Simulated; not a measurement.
Spin polarisation of the 5f4 shell in Np3+. Start: [Rn] 5f(up 2, down 2); electrons of 5f are moved from spin down to spin up, other shells keep equal spins. Method: scalar-relativistic Kohn-Sham, r2SCAN, spin-polarised, spherical densities, finite nucleus; meta-GGA in the generalised Kohn-Sham scheme; Fermi nuclear charge, rms radius of each element as measured or else 0.836 A^(1/3) + 0.57 fm; computed with a radial shooting solver on a logarithmic mesh with Libxc functionals. Estimate the energy gained and the exchange splitting at a moment of 4 Bohr magnetons.

Answer. At moment 4 the spin-polarisation energy is -3.151 eV and the 5f exchange splitting 3.174 eV, that is 0.794 eV per Bohr magneton; E = -I m^2/4 would give I = 0.788 eV.

Run times: two timed runs behind this took 0.28 s of wall time each, on one thread (processor not recorded).
